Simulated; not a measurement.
Results of a calculation; reference values are marked as such.
Exchange energies: the exact (Fock) value of the Kohn-Sham orbitals and density-functional approximations, in hartree. Species: Ga3+ [Ar] 3d10; O6+ [He]; Rg [Rn] 5f14 6d10 7s1; O+ [He] 2s2 2p3. Code: a radial shooting solver on a logarithmic mesh with Libxc functionals. Model: non-relativistic Kohn-Sham, PBE, spin-polarised, spherical densities, point nucleus. Every spin shell is full or empty, so the densities are truly spherical. Functionals are evaluated on that one density, not self-consistently.

functional,Ga3+,O6+,Rg,O+
exact,-72.7703,-4.76502,-586.915,-7.88514
LDA,-68.556,-4.0919,-567.58,-7.0660
B88,-72.923,-4.7335,-587.04,-7.8763
AM05,-68.955,-4.2450,-568.41,-7.2111
SOGGA,-70.911,-4.4609,-577.52,-7.5308
G96,-73.102,-4.7539,-589.57,-7.8801
revTPSS,-72.323,-4.7694,-581.65,-7.8790
SCAN,-73.008,-4.7705,-586.58,-7.8914
MVS,-72.858,-4.7711,-586.95,-7.8666

Run times: 4 timed runs behind this needed 0.06 to 0.35 s of wall time each, on one thread (processor not recorded).
